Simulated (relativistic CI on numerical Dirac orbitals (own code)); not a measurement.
One change at a time: No⁶⁰⁺

Base calculation: Dirac-Coulomb-Breit CI, orbitals from a KLI potential per configuration, a model potential for QED, unscaled Slater integrals.

Configuration list (outside the closed core [Ar] 3d10): 4s2 4p6 4d6, 4s2 4p6 4d5 4f, 4s2 4p5 4d7, 4s2 4p5 4d6 4f, 4s 4p6 4d7, 4s 4p6 4d6 4f, 4s2 4p6 4d5 5s, 4s2 4p6 4d4 4f 5s, 4s2 4p6 4d5 5d, 4s2 4p6 4d5 6s, 4s 4p6 4d6 5s, 4p6 4d8, 4p5 4d9, 4p5 4d8 4f, 4s2 4p6 4d4 5s2, 4s2 4p6 4d3 4f 5s2, 4s2 4p5 4d4 4f 5s2, 4s 4p6 4d4 4f 5s2. Double excitations out of closed p, d and f shells are left out; levels of such configurations are missing from the list, as are those of other unlisted configurations, and high levels can miss mixing partners.

Variants: (1) valence Slater integrals scaled by 0.9; (2) QED terms removed; (3) only the first 3 configurations. Shifts of the energy above 4s2 4p6 4d6 3F_4, in eV, for the lowest level and the first level of each name with at least 55 % of one term (blank where a level changes its place among those of its configuration and J or its character, or is not in the variant):

```
            Level     Base    Δ(1)    Δ(2)    Δ(3)
 4s2 4p6 4d6 3F_4    0.000   0.000   0.000   0.000
 4s2 4p6 4d6 3P_0   19.322  -1.845  -0.003  -1.113
 4s2 4p6 4d6 3G_5   97.104  -0.090  -0.196  +0.286
 4s2 4p6 4d6 3H_6   97.143  -0.102  -0.196  +0.497
 4s2 4p6 4d6 3P_1  112.694  -1.579  -0.196  -0.432
 4s2 4p6 4d6 3F_3  113.551  -1.729  -0.195  -0.333
 4s2 4p6 4d6 5D_2  186.966  +0.649  -0.393  -0.325
 4s2 4p6 4d6 5D_0  188.875  +0.399  -0.393  -0.729
 4s2 4p6 4d6 3H_5  193.502  -0.060  -0.393  +0.071
 4s2 4p6 4d6 1I_6  195.657  -0.303  -0.393  +0.264
 4s2 4p6 4d6 1S_0  235.986  -4.391  -0.391  -1.449
4s2 4p5 4d7 3P°_0  378.418  +1.551  +0.863  -4.813
```

At this charge energies of transitions that change n are usually good to better than 1 %, and those within a shell (Δn = 0) to a few per cent.

Ionisation energy from the two ground configurations alone: base 3962.75 eV. The NIST ASD value (theoretical) is 3962 eV.

LS names give the leading component of a level, which can be under half, so a name can repeat, a term be missing and a line seem to break the LS rules.

Time and hardware: 4 timed runs behind this took 0.61 to 9.6 s of wall time each, on one thread of Arm Neoverse V2. The hosts were shared with other jobs.
